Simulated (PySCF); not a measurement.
PySCF input file for GeH7NSi2, SMILES [NH]1[SiH2][SiH2][GeH2]1, ωB97X/def2-TZVP. Geometry optimised at ωB97X-D3(BJ)/def2-SVP. This is a generated structure with no PubChem entry under its InChIKey; it may be hypothetical.

```python
import numpy as np
from pyscf import gto, scf, dft, lo
from pyscf.data import radii
from pyscf.prop.polarizability import rks as pol

mol = gto.M(
    atom='''
    N    -1.38468783    0.17889559    0.00000000
    Si   -0.59176389    1.73455584    0.00000000
    Si    1.47794210    0.63386087    0.00000000
    Ge   -0.08873914   -1.15607843   -0.00000000
    H    -2.38598136    0.01387601    0.00000000
    H    -0.88056955    2.58317829    1.19863699
    H    -0.88056955    2.58317829   -1.19863700
    H     2.32458786    0.75625803   -1.22092554
    H     2.32458786    0.75625803    1.22092554
    H    -0.18804148   -2.05417096   -1.24916052
    H    -0.18804148   -2.05417096    1.24916053
    ''',
    basis='def2-TZVP',
    charge=0,
    spin=0,
    symmetry=True,
    max_memory=1600,
    verbose=4,
)
mf = dft.RKS(mol, xc='wb97x').density_fit(auxbasis='def2-universal-jkfit')
mf.grids.level = 3
mf.conv_tol = 1e-10
mf.max_cycle = 100
mf.kernel()
mf.analyze()

# [left out here: the lines that compute and print the populations, bond orders and multipoles]
```

It prints:

```
PySCF version 2.14.0

[INPUT] verbose = 4
[INPUT] num. atoms = 11
[INPUT] num. electrons = 74
[INPUT] charge = 0
[INPUT] spin (= nelec alpha-beta = 2S) = 0
[INPUT] symmetry True subgroup None
[INPUT] Mole.unit = angstrom
[INPUT] Symbol           X                Y                Z      unit          X                Y                Z       unit  Magmom
[INPUT]  1 N     -1.384687830000   0.178895590000   0.000000000000 AA   -2.616680766718   0.338063669992   0.000000000000 Bohr   0.0
[INPUT]  2 Si    -0.591763890000   1.734555840000   0.000000000000 AA   -1.118271682507   3.277835485365   0.000000000000 Bohr   0.0
[INPUT]  3 Si     1.477942100000   0.633860870000   0.000000000000 AA    2.792905796965   1.197823445379   0.000000000000 Bohr   0.0
[INPUT]  4 Ge    -0.088739140000  -1.156078430000   0.000000000000 AA   -0.167692671129  -2.184671611217   0.000000000000 Bohr   0.0
[INPUT]  5 H     -2.385981360000   0.013876010000   0.000000000000 AA   -4.508851308717   0.026221858602   0.000000000000 Bohr   0.0
[INPUT]  6 H     -0.880569550000   2.583178290000   1.198636990000 AA   -1.664035283132   4.881499499022   2.265095633873 Bohr   0.0
[INPUT]  7 H     -0.880569550000   2.583178290000  -1.198637000000 AA   -1.664035283132   4.881499499022  -2.265095652770 Bohr   0.0
[INPUT]  8 H      2.324587860000   0.756258030000  -1.220925540000 AA    4.392834407889   1.429120556203  -2.307214889087 Bohr   0.0
[INPUT]  9 H      2.324587860000   0.756258030000   1.220925540000 AA    4.392834407889   1.429120556203   2.307214889087 Bohr   0.0
[INPUT] 10 H     -0.188041480000  -2.054170960000  -1.249160520000 AA   -0.355346897258  -3.881820527435  -2.360571268419 Bohr   0.0
[INPUT] 11 H     -0.188041480000  -2.054170960000   1.249160530000 AA   -0.355346897258  -3.881820527435   2.360571287317 Bohr   0.0

nuclear repulsion = 438.821184258183
point group symmetry = Cs
symmetry origin: [-1.27684201e-09  1.02147360e-09  0.00000000e+00]
symmetry axis x: [ 1.00000000e+00 -6.22878198e-09  1.18781405e-10]
symmetry axis y: [-6.22878198e-09 -1.00000000e+00  4.42949997e-10]
symmetry axis z: [-1.18781402e-10  4.42950002e-10  1.00000000e+00]
num. orbitals of irrep A' = 126
num. orbitals of irrep A" = 69
number of shells = 81
number of NR pGTOs = 328
number of NR cGTOs = 195
basis = def2-TZVP
ecp = {}


[settings echo left out]
init E= -2714.4976386705
HOMO (A') = -0.266910820207858  LUMO (A') = -0.0160608806706861  gap/eV = 6.82597
cycle= 1 E= -2714.95923873601  delta_E= -0.462  |g|= 0.739  |ddm|= 2.52
HOMO (A") = -0.28494668259214  LUMO (A') = 0.0367319313860265  gap/eV = 8.75332
cycle= 2 E= -2714.96309510894  delta_E= -0.00386  |g|= 0.784  |ddm|= 0.665
HOMO (A') = -0.353517075487005  LUMO (A') = 0.0423593081775895  gap/eV = 10.77235
cycle= 3 E= -2715.0314120223  delta_E= -0.0683  |g|= 0.0453  |ddm|= 0.355
HOMO (A") = -0.345788117344569  LUMO (A') = 0.0499859653767608  gap/eV = 10.76956
cycle= 4 E= -2715.03203164528  delta_E= -0.00062  |g|= 0.0332  |ddm|= 0.0657
HOMO (A') = -0.349017523054329  LUMO (A') = 0.0494210210347963  gap/eV = 10.84207
cycle= 5 E= -2715.03224595667  delta_E= -0.000214  |g|= 0.00674  |ddm|= 0.0232
HOMO (A') = -0.349759408968573  LUMO (A') = 0.049270023621352  gap/eV = 10.85814
cycle= 6 E= -2715.03225938698  delta_E= -1.34e-05  |g|= 0.00143  |ddm|= 0.00756
HOMO (A') = -0.349744881642607  LUMO (A') = 0.0493032646089424  gap/eV = 10.85865
cycle= 7 E= -2715.03226049273  delta_E= -1.11e-06  |g|= 0.000414  |ddm|= 0.00277
HOMO (A') = -0.349787778766405  LUMO (A') = 0.049313428366374  gap/eV = 10.86010
cycle= 8 E= -2715.03226063075  delta_E= -1.38e-07  |g|= 0.000116  |ddm|= 0.00119
HOMO (A') = -0.349770464043452  LUMO (A') = 0.0493242769624231  gap/eV = 10.85992
cycle= 9 E= -2715.0322606416  delta_E= -1.09e-08  |g|= 3.34e-05  |ddm|= 0.00036
HOMO (A') = -0.349778974641247  LUMO (A') = 0.0493195699056379  gap/eV = 10.86002
cycle= 10 E= -2715.03226064241  delta_E= -8.02e-10  |g|= 8.53e-06  |ddm|= 8.65e-05
HOMO (A') = -0.349777399222766  LUMO (A') = 0.0493202445018303  gap/eV = 10.86000
cycle= 11 E= -2715.03226064248  delta_E= -7.82e-11  |g|= 2.84e-06  |ddm|= 3.08e-05
HOMO (A') = -0.349777438303654  LUMO (A') = 0.0493202165340773  gap/eV = 10.86000
Extra cycle  E= -2715.03226064249  delta_E= -3.64e-12  |g|= 2.65e-06  |ddm|= 5.01e-06
converged SCF energy = -2715.03226064249
**** SCF Summaries ****
Total Energy =                       -2715.032260642487472
Nuclear Repulsion Energy =             438.821184258182882
One-electron Energy =                -4651.800820224453673
Two-electron Energy =                 1497.947375323783490
Two-electron Coulomb Energy =         1628.463586471693134
DFT Exchange-Correlation Energy =     -130.516211147909729
HOMO-LUMO gap [eV] =                    10.860000345466235
Wave-function symmetry = A'
occupancy for each irrep:     A'   A"
                              27   10
**** MO energy ****
MO #1 (A' #1), energy= -398.549184744391 occ= 2
MO #2 (A' #2), energy= -66.117219931068 occ= 2
[...]
pop of  0 N 4dx2-y2       0.00013
pop of  0 N 4f-3          0.00013
pop of  0 N 4f-2          0.00002
pop of  0 N 4f-1          0.00029
pop of  0 N 4f+0          0.00038
pop of  0 N 4f+1          0.00044
pop of  0 N 4f+2          0.00001
pop of  0 N 4f+3          0.00047
pop of  1 Si 1s           1.99999
pop of  1 Si 2s           1.99970
pop of  1 Si 3s           1.04866
pop of  1 Si 4s           0.00253
pop of  1 Si 5s           0.00025
pop of  1 Si 2px          1.99986
pop of  1 Si 2py          1.99986
pop of  1 Si 2pz          1.99986
pop of  1 Si 3px          0.76872
pop of  1 Si 3py          0.67980
pop of  1 Si 3pz          0.87055
pop of  1 Si 4px          0.00682
pop of  1 Si 4py          0.00819
pop of  1 Si 4pz          0.00891
pop of  1 Si 5px          0.00048
pop of  1 Si 5py          0.00089
pop of  1 Si 5pz          0.00066
pop of  1 Si 6px          0.00004
pop of  1 Si 6py          0.00012
pop of  1 Si 6pz          0.00005
pop of  1 Si 3dxy         0.00795
pop of  1 Si 3dyz         0.02129
pop of  1 Si 3dz^2        0.00963
pop of  1 Si 3dxz         0.00352
pop of  1 Si 3dx2-y2      0.00933
pop of  1 Si 4dxy         0.00170
pop of  1 Si 4dyz         0.00324
pop of  1 Si 4dz^2        0.00079
pop of  1 Si 4dxz         0.00089
pop of  1 Si 4dx2-y2      0.00114
pop of  1 Si 4f-3         0.00024
pop of  1 Si 4f-2         0.00008
pop of  1 Si 4f-1         0.00146
pop of  1 Si 4f+0         0.00045
pop of  1 Si 4f+1         0.00021
pop of  1 Si 4f+2         0.00094
pop of  1 Si 4f+3         0.00055
pop of  2 Si 1s           1.99999
pop of  2 Si 2s           1.99970
pop of  2 Si 3s           1.12100
pop of  2 Si 4s           0.00184
pop of  2 Si 5s           0.00023
pop of  2 Si 2px          1.99986
pop of  2 Si 2py          1.99986
pop of  2 Si 2pz          1.99986
pop of  2 Si 3px          0.92039
pop of  2 Si 3py          0.91649
pop of  2 Si 3pz          0.86360
pop of  2 Si 4px          0.00788
pop of  2 Si 4py          0.00518
pop of  2 Si 4pz          0.00688
pop of  2 Si 5px          0.00023
pop of  2 Si 5py          0.00014
pop of  2 Si 5pz          0.00036
pop of  2 Si 6px          0.00002
pop of  2 Si 6py          0.00002
pop of  2 Si 6pz          0.00005
pop of  2 Si 3dxy         0.01150
pop of  2 Si 3dyz         0.00017
pop of  2 Si 3dz^2        0.01178
pop of  2 Si 3dxz         0.00624
pop of  2 Si 3dx2-y2      0.00281
pop of  2 Si 4dxy         0.00071
pop of  2 Si 4dyz         0.00029
pop of  2 Si 4dz^2        0.00063
pop of  2 Si 4dxz         0.00373
pop of  2 Si 4dx2-y2      0.00052
pop of  2 Si 4f-3         0.00026
pop of  2 Si 4f-2         0.00013
pop of  2 Si 4f-1         0.00006
pop of  2 Si 4f+0         0.00016
pop of  2 Si 4f+1         0.00152
pop of  2 Si 4f+2         0.00050
pop of  2 Si 4f+3         0.00049
pop of  3 Ge 1s           1.99998
pop of  3 Ge 2s           1.99968
pop of  3 Ge 3s           1.99901
pop of  3 Ge 4s           1.13306
pop of  3 Ge 5s           0.00255
pop of  3 Ge 6s           0.00111
pop of  3 Ge 2px          1.99995
pop of  3 Ge 2py          1.99995
pop of  3 Ge 2pz          1.99995
pop of  3 Ge 3px          1.99979
pop of  3 Ge 3py          1.99980
pop of  3 Ge 3pz          1.99982
pop of  3 Ge 4px          0.72548
pop of  3 Ge 4py          0.77773
pop of  3 Ge 4pz          0.88246
pop of  3 Ge 5px          0.00557
pop of  3 Ge 5py          0.00726
pop of  3 Ge 5pz          0.00765
pop of  3 Ge 6px          0.00019
pop of  3 Ge 6py          0.00018
pop of  3 Ge 6pz          0.00015
pop of  3 Ge 3dxy         1.99895
pop of  3 Ge 3dyz         1.99895
pop of  3 Ge 3dz^2        1.99911
pop of  3 Ge 3dxz         1.99943
pop of  3 Ge 3dx2-y2      1.99928
pop of  3 Ge 4dxy         0.00554
pop of  3 Ge 4dyz         0.00751
pop of  3 Ge 4dz^2        0.00419
pop of  3 Ge 4dxz         0.00282
pop of  3 Ge 4dx2-y2      0.00163
pop of  3 Ge 5dxy         0.00245
pop of  3 Ge 5dyz         0.00235
pop of  3 Ge 5dz^2        0.00238
pop of  3 Ge 5dxz         0.00222
pop of  3 Ge 5dx2-y2      0.00057
pop of  3 Ge 6dxy         0.00017
pop of  3 Ge 6dyz         0.00122
pop of  3 Ge 6dz^2        0.00041
pop of  3 Ge 6dxz         0.00073
pop of  3 Ge 6dx2-y2      0.00042
pop of  3 Ge 4f-3         0.00042
pop of  3 Ge 4f-2         0.00031
pop of  3 Ge 4f-1         0.00139
pop of  3 Ge 4f+0         0.00040
pop of  3 Ge 4f+1         0.00008
pop of  3 Ge 4f+2         0.00054
pop of  3 Ge 4f+3         0.00016
pop of  4 H 1s            0.76173
pop of  4 H 2s            0.00449
pop of  4 H 3s            0.00374
pop of  4 H 2px           0.00067
pop of  4 H 2py           0.00034
pop of  4 H 2pz           0.00132
pop of  5 H 1s            1.11145
pop of  5 H 2s            0.00267
pop of  5 H 3s            0.00150
pop of  5 H 2px           0.00035
pop of  5 H 2py           0.00136
pop of  5 H 2pz           0.00299
pop of  6 H 1s            1.11145
pop of  6 H 2s            0.00267
pop of  6 H 3s            0.00150
pop of  6 H 2px           0.00035
pop of  6 H 2py           0.00136
pop of  6 H 2pz           0.00299
pop of  7 H 1s            1.05978
pop of  7 H 2s            0.00272
pop of  7 H 3s            0.00028
pop of  7 H 2px           0.00120
pop of  7 H 2py           0.00004
pop of  7 H 2pz           0.00237
pop of  8 H 1s            1.05978
pop of  8 H 2s            0.00272
pop of  8 H 3s            0.00028
pop of  8 H 2px           0.00120
pop of  8 H 2py           0.00004
pop of  8 H 2pz           0.00237
pop of  9 H 1s            1.07274
pop of  9 H 2s            0.00275
pop of  9 H 3s            0.00086
pop of  9 H 2px           0.00010
pop of  9 H 2py           0.00092
pop of  9 H 2pz           0.00187
pop of  10 H 1s           1.07274
pop of  10 H 2s           0.00275
pop of  10 H 3s           0.00086
pop of  10 H 2px          0.00010
pop of  10 H 2py          0.00092
pop of  10 H 2pz          0.00187
 [note: PySCF takes these on meta-Lowdin orbitals]
 ** Mulliken atomic charges  **
charge of    0N =     -0.77647
charge of    1Si =      0.54066
charge of    2Si =      0.11496
charge of    3Ge =      0.42506
charge of    4H =      0.22770
charge of    5H =     -0.12033
charge of    6H =     -0.12033
charge of    7H =     -0.06639
charge of    8H =     -0.06639
charge of    9H =     -0.07924
charge of   10H =     -0.07924
Dipole moment(X, Y, Z, Debye): -0.35319, -0.41944,  0.00000
Mulliken charges [-0.5944  0.2885 -0.0454  0.2818  0.221  -0.0537 -0.0537 -0.0109 -0.0109
 -0.0111 -0.0111] spin [0. 0. 0. 0. 0. 0. 0. 0. 0. 0. 0.]
lowdin charges [-0.2816  0.0755  0.0664  0.2769  0.1505 -0.0484 -0.0484 -0.0309 -0.0309
 -0.0646 -0.0646] spin [0. 0. 0. 0. 0. 0. 0. 0. 0. 0. 0.]
meta_lowdin charges [-0.7765  0.5407  0.115   0.4251  0.2277 -0.1203 -0.1203 -0.0664 -0.0664
 -0.0792 -0.0792] spin [0. 0. 0. 0. 0. 0. 0. 0. 0. 0. 0.]
IAO charges [-0.9141  0.669   0.169   0.5291  0.2588 -0.1526 -0.1526 -0.0949 -0.0949
 -0.1084 -0.1084] spin [0. 0. 0. 0. 0. 0. 0. 0. 0. 0. 0.]
bond order N1-Si2: Mayer 1.144, Wiberg (Lowdin) 1.459
bond order N1-Si3: Mayer 0.015, Wiberg (Lowdin) 0.170
bond order Si2-Si3: Mayer 0.947, Wiberg (Lowdin) 1.073
bond order N1-Ge4: Mayer 0.940, Wiberg (Lowdin) 1.248
bond order Si2-Ge4: Mayer 0.058, Wiberg (Lowdin) 0.349
bond order Si3-Ge4: Mayer 0.920, Wiberg (Lowdin) 1.097
bond order N1-H5: Mayer 0.904, Wiberg (Lowdin) 0.936
bond order Si2-H6: Mayer 0.936, Wiberg (Lowdin) 0.944
bond order Si2-H7: Mayer 0.936, Wiberg (Lowdin) 0.944
bond order Si3-H8: Mayer 0.953, Wiberg (Lowdin) 0.948
bond order Si3-H9: Mayer 0.953, Wiberg (Lowdin) 0.948
bond order Ge4-H10: Mayer 0.935, Wiberg (Lowdin) 0.945
bond order Ge4-H11: Mayer 0.935, Wiberg (Lowdin) 0.945
dipole / D [-0.3532 -0.4194  0.    ] traceless quadrupole (Buckingham) / D A [[ 5.0226  1.024   0.    ]
 [ 1.024  -1.8533 -0.    ]
 [ 0.     -0.     -3.1693]]
ESP charges [-0.6118  0.3323 -0.0103  0.2486  0.3381 -0.0873 -0.0873 -0.0111 -0.0111
 -0.05   -0.05  ]
Isotropic polarizability 91.8852817599
Polarizability anisotropy 23.0272279502
```

Self-consistency was reached.

Cost: very roughly 120 core-seconds.
